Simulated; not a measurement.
`FC[S][SnH3]` + `OCS` → `SC[O][SnH3]` + `FCS`  (ligand exchange at the Sn–S bond)

Computed with an electronic-structure code on PBE0-D4/def2-TZVP structures; ΔE is electronic, products minus reactants. CBS: MP2 limit from def2 TZ/QZ plus the TZ coupled-cluster correction, frozen cores. DFT in def2-TZVPP. B3LYP here is the variant with VWN-RPA as its local correlation; programs differ in this. def2 core potentials past Kr. For Sn outer-core shells are correlated without core-valence functions, which leaves a few kJ/mol of doubt a bond. Each species was taken in one conformer, which may not be the lowest.

Is it downhill or uphill in electronic energy at CCSD(T)/CBS, and by how much? (Best estimate.)

The calculation gave: Uphill: ΔE = +20.9 kJ/mol.

What do these levels give: PBE, B3LYP, CCSD/def2-TZVPP, CCSD(T)/def2-TZVPP, MP2/def2-QZVPP, MP2/CBS(def2)? (Estimate.)

Computed: PBE 22.8, B3LYP 21.3, CCSD/def2-TZVPP 21.2, CCSD(T)/def2-TZVPP 19.4, MP2/def2-QZVPP 21.8, MP2/CBS(def2) 22.7 kJ/mol.

Largest T1 diagnostic among the species: 0.014.

From PBE to PBE0 (25 % exact exchange), in def2-TZVPP and without D4, ΔE moves by +4.8 kJ/mol. In def2-TZVPP, CCSD(T) changes the Hartree–Fock value by −6.0 kJ/mol (the triples alone add −1.9 kJ/mol) and MP2 changes it by −4.2 kJ/mol.

Wall times of runs on species here (6 to 10 atoms): PBE0-D4/def2-TZVPP single point (4 runs), 1.2 to 3.9 s each on 2 to 4 threads; PBE0-D4/def2-TZVP vibrational analysis (2 runs), 35 to 38 s each on 2 threads. They ran on various AMD EPYC, Arm Neoverse and Intel Xeon processors. The hosts were shared, so the times are rough. The program was a development build.
